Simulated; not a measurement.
Reactions of `CSC(N)F`.

Program: an electronic-structure code. Geometries: PBE0-D4/def2-TZVP. ΔE: electronic, gas phase. CBS: MP2 limit from def2 TZ/QZ plus the TZ coupled-cluster correction, frozen cores. This one scheme is used for every species. DFT in def2-TZVPP. B3LYP here is the variant with VWN-RPA as its local correlation; programs differ in this. def2 core potentials past Kr. For Ge, Se, Sn outer-core shells are correlated without core-valence functions, which leaves a few kJ/mol of doubt a bond. Scalar relativity is left out up to krypton. Each species was taken in one conformer, which may not be the lowest.

```csv
reaction,B2PLYP (kJ/mol),HF/CBS(def2) (kJ/mol),PBE-D4 (kJ/mol),B3LYP-D4 (kJ/mol),CCSD(T)/CBS(def2) (kJ/mol)
`CSC(N)F` + H₂ → `NCF` + CH₃SH,-62,-88,-46,-55,-54
`CSC(N)F` + `[F][SnH2][SH]` → `[CH3][SnH]([F])[SH]` + `NC(F)S`,-29,-26,-26,-27,-33
`CSC(N)F` + H₂Se → `NC(F)[SeH]` + CH₃SH,21,21,21,21,24
`CSC(N)F` + `[OH][Ge]([F])([F])[F]` → `C[O][Ge]([F])([F])[F]` + `NC(F)S`,63,51,65,59,67
```

Largest T1 diagnostic: 0.013, for `[F][SnH2][SH]`.

Wall-clock times of runs on species here: CCSD(T)/def2-TZVPP single point (11 runs), 0.1 to 93 s each. They ran on 2 to 4 threads of various AMD EPYC, Arm Neoverse and Intel Xeon processors (where recorded), plus one NVIDIA H100 GPU for 2 of the runs. Some shared hosts and GPUs; development build.
